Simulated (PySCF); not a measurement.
Compound: C6H12FGeP.
Numbering: `[CH2:1]=[CH:2][CH2:3][C@@:4]1([F:5])[CH2:6][CH2:7][Ge@@H:8]1[PH2:9]` (hydrogens: H10, H11 on C1; H12 on C2; H13, H14 on C3; H15, H16 on C6; H17, H18 on C7; H19 on Ge8; H20, H21 on P9)

Computed by this run: PySCF, PBE0-D3(BJ)/def2-SVP geometry optimisation, gas phase; density fitting, grid level 1; the optimiser is geomeTRIC in internal coordinates, started from a GFN2-xTB structure.

Step 1: E = -74903.4275 eV
```
atom  x, y, z in Å  |  force x, y, z in eV/Å
C1      3.0530   -0.6943    1.3705    0.057   0.044   0.029
C2      2.0643   -0.7013    0.4789   -0.078  -0.125   0.007
C3      1.4342    0.5006   -0.1457    0.063   0.116  -0.083
C4     -0.0585    0.5430    0.0670    0.080  -0.091  -0.076
F5     -0.3168    0.6272    1.4305   -0.010   0.030   0.009
C6     -0.8798    1.6172   -0.6590    0.063   0.102  -0.027
C7     -2.2533    0.9369   -0.8273   -0.141   0.102  -0.143
Ge8    -1.3418   -0.8161   -0.6810   -0.065  -0.022   0.169
P9     -2.2013   -2.3656    0.8249    0.076   0.118   0.153
H10     3.5056    0.2429    1.7130   -0.030  -0.024   0.012
H11     3.4487   -1.6223    1.7922    0.008   0.015  -0.027
H12     1.6383   -1.6668    0.1665    0.035   0.038   0.014
H13     1.8916    1.4273    0.2503   -0.021  -0.044  -0.025
H14     1.6134    0.4865   -1.2377    0.004   0.018   0.068
H15    -0.4230    1.8013   -1.6467   -0.007   0.003   0.044
H16    -0.8888    2.5777   -0.1126    0.002  -0.026  -0.012
H17    -2.8021    1.1812   -1.7478    0.027   0.021   0.018
H18    -2.9133    1.1276    0.0330    0.031  -0.119  -0.011
H19    -0.9304   -1.4445   -2.0346   -0.026   0.016   0.068
H20    -2.7179   -1.3035    1.6448    0.083  -0.153  -0.086
H21    -0.9632   -2.4092    1.5559   -0.151  -0.020  -0.098
```

Step 2: E = -74903.4382 eV
```
atom  x, y, z in Å  |  force x, y, z in eV/Å
C1      3.0566   -0.6735    1.3715    0.015  -0.073   0.021
C2      2.0710   -0.7117    0.4765    0.023   0.084   0.033
C3      1.4388    0.4901   -0.1502   -0.070  -0.009  -0.042
C4     -0.0546    0.5361    0.0648   -0.007  -0.029  -0.077
F5     -0.3081    0.6290    1.4289    0.002   0.015   0.034
C6     -0.8708    1.6194   -0.6583    0.005  -0.004  -0.021
C7     -2.2533    0.9506   -0.8327    0.002   0.042  -0.068
Ge8    -1.3601   -0.8131   -0.6698   -0.026   0.045   0.135
P9     -2.2305   -2.3712    0.8222   -0.001   0.033  -0.023
H10     3.4738    0.2763    1.7213   -0.001  -0.002  -0.016
H11     3.4826   -1.5888    1.7902   -0.001  -0.002   0.015
H12     1.6653   -1.6839    0.1629    0.032   0.017  -0.014
H13     1.8947    1.4153    0.2465   -0.001  -0.010   0.001
H14     1.6212    0.4787   -1.2396   -0.003   0.003   0.004
H15    -0.4112    1.8032   -1.6435   -0.009   0.009  -0.001
H16    -0.8714    2.5775   -0.1093   -0.004  -0.011   0.009
H17    -2.7956    1.2027   -1.7541    0.014  -0.004   0.003
H18    -2.9152    1.1320    0.0263    0.012  -0.028   0.019
H19    -0.9615   -1.4462   -2.0195    0.010  -0.029  -0.007
H20    -2.7186   -1.3248    1.6645    0.013  -0.020   0.015
H21    -0.9941   -2.4518    1.5367   -0.005  -0.025  -0.021
```

Step 3: E = -74903.4402 eV
```
atom  x, y, z in Å  |  force x, y, z in eV/Å
C1      3.0619   -0.6848    1.3850   -0.074   0.154  -0.046
C2      2.0840   -0.6914    0.4796   -0.035  -0.120  -0.060
C3      1.4386    0.5007   -0.1574    0.057  -0.008   0.132
C4     -0.0551    0.5416    0.0585   -0.046   0.011  -0.012
F5     -0.3033    0.6515    1.4235    0.004   0.002   0.028
C6     -0.8709    1.6241   -0.6694   -0.020  -0.063  -0.018
C7     -2.2566    0.9587   -0.8435    0.075  -0.024   0.017
Ge8    -1.3730   -0.8083   -0.6522    0.015   0.047   0.042
P9     -2.2447   -2.3742    0.8295   -0.074  -0.024  -0.138
H10     3.4773    0.2550    1.7607    0.043   0.020   0.013
H11     3.4787   -1.6118    1.7864   -0.024  -0.002  -0.001
H12     1.6909   -1.6607    0.1477   -0.021  -0.059  -0.041
H13     1.8852    1.4303    0.2360    0.008   0.049   0.010
H14     1.6248    0.4871   -1.2447    0.005  -0.025  -0.027
H15    -0.4116    1.8051   -1.6543   -0.003   0.010  -0.026
H16    -0.8691    2.5825   -0.1224   -0.003   0.003   0.021
H17    -2.7942    1.2080   -1.7675   -0.008  -0.024  -0.007
H18    -2.9195    1.1350    0.0148   -0.005   0.052   0.026
H19    -0.9828   -1.4561   -1.9960    0.032  -0.042  -0.030
H20    -2.6988   -1.3479    1.7048   -0.023   0.075   0.086
H21    -1.0028   -2.4983    1.5162    0.100  -0.032   0.031
```

Step 4: E = -74903.4459 eV
```
atom  x, y, z in Å  |  force x, y, z in eV/Å
C1      3.0507   -0.6676    1.3866   -0.031  -0.005  -0.001
C2      2.0794   -0.7018    0.4752    0.022   0.027  -0.011
C3      1.4384    0.4923   -0.1598    0.019  -0.031   0.032
C4     -0.0540    0.5379    0.0572   -0.030   0.038   0.006
F5     -0.2987    0.6518    1.4234   -0.002   0.002   0.004
C6     -0.8639    1.6242   -0.6704   -0.012  -0.035  -0.012
C7     -2.2522    0.9672   -0.8409    0.025  -0.035   0.034
Ge8    -1.3792   -0.8043   -0.6479    0.020   0.010  -0.020
P9     -2.2564   -2.3739    0.8234   -0.070  -0.010  -0.079
H10     3.4586    0.2802    1.7514   -0.003   0.013   0.001
H11     3.4710   -1.5849    1.8064    0.008  -0.005  -0.003
H12     1.6973   -1.6762    0.1428   -0.013  -0.018  -0.005
H13     1.8862    1.4213    0.2354    0.010   0.016   0.003
H14     1.6260    0.4784   -1.2471   -0.014  -0.007  -0.027
H15    -0.4066    1.8045   -1.6568    0.004   0.004  -0.010
H16    -0.8564    2.5816   -0.1214   -0.001   0.005   0.012
H17    -2.7898    1.2174   -1.7645   -0.018  -0.021  -0.005
H18    -2.9110    1.1486    0.0201   -0.005   0.049   0.004
H19    -0.9941   -1.4582   -1.9934    0.024  -0.018   0.005
H20    -2.6813   -1.3571    1.7275    0.002   0.048   0.056
H21    -1.0048   -2.5356    1.4881    0.065  -0.027   0.014
```

Question: Estimate the geometry and energy of step 5. (The exact step hangs on the optimiser's Hessian estimate; all steps are aligned on step 4, rigid shifts and turns removed.)

Answer: E = -74903.4502 eV, largest force 0.061 eV/Å
```
atom  x, y, z in Å  |  force x, y, z in eV/Å
C1      3.0303   -0.6597    1.3975    0.001  -0.048   0.026
C2      2.0737   -0.7068    0.4718    0.033   0.051   0.002
C3      1.4391    0.4880   -0.1658   -0.014  -0.024  -0.022
C4     -0.0524    0.5405    0.0530   -0.012   0.050   0.032
F5     -0.2931    0.6646    1.4200   -0.005  -0.001  -0.023
C6     -0.8579    1.6267   -0.6781   -0.003   0.005  -0.004
C7     -2.2496    0.9770   -0.8376   -0.019  -0.040   0.037
Ge8    -1.3851   -0.7975   -0.6403    0.022  -0.022  -0.049
P9     -2.2656   -2.3706    0.8210   -0.048   0.018   0.015
H10     3.4198    0.2954    1.7644    0.001  -0.007  -0.003
H11     3.4554   -1.5706    1.8268    0.006   0.003   0.003
H12     1.7008   -1.6838    0.1343    0.005   0.014   0.003
H13     1.8896    1.4172    0.2280    0.009  -0.012  -0.008
H14     1.6256    0.4705   -1.2539   -0.017   0.001  -0.006
H15    -0.4039    1.8025   -1.6671    0.004  -0.004   0.003
H16    -0.8441    2.5850   -0.1304    0.001   0.003  -0.003
H17    -2.7915    1.2213   -1.7602   -0.017  -0.008   0.000
H18    -2.9014    1.1715    0.0267   -0.003   0.028  -0.017
H19    -1.0051   -1.4622   -1.9841    0.017   0.008   0.021
H20    -2.6288   -1.3668    1.7706    0.034   0.003   0.007
H21    -0.9965   -2.5965    1.4388    0.005  -0.017  -0.014
```

The energy changes by -0.0042 eV. The first-order estimate −F·Δx gives -0.0055 eV and the mean of the old and new forces, exact on a quadratic surface, -0.0044 eV. The step makes an angle of 78° with the force vector and moves no atom by more than 0.079 Å.

What follows is the cost of the whole optimisation. Rough CPU time on one thread of a shared machine: about 15 min.

Cost: the PBE0-D3(BJ)/def2-SVP geometry optimisation behind this (21 atoms in its input) took 15 min of wall time on one thread (processor not recorded).
